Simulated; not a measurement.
The uranium ion U+, 91 electrons, occupied as [Rn] 5f3 7s2. Method: scalar-relativistic Kohn-Sham, LDA (Slater exchange, Perdew-Wang correlation), spin-unpolarised, spherical densities, point nucleus; computed with a radial shooting solver on a logarithmic mesh with Libxc functionals.

X-ray form factor f0, the Fourier transform of the density (f0(0) = 91):

sin(theta)/lambda (1/angstrom)  f0 (electrons)
0.05                                    89.545
0.1                                     85.949
0.15                                    81.541
0.2                                     77.057
0.25                                    72.724
0.3                                     68.638
0.4                                     61.408
0.5                                     55.371
0.6                                     50.219
0.8                                     41.814
1                                       35.386
1.25                                    29.187
1.5                                     24.274
2                                       17.611

The run behind this took 0.22 s of wall time on one thread (processor not recorded).
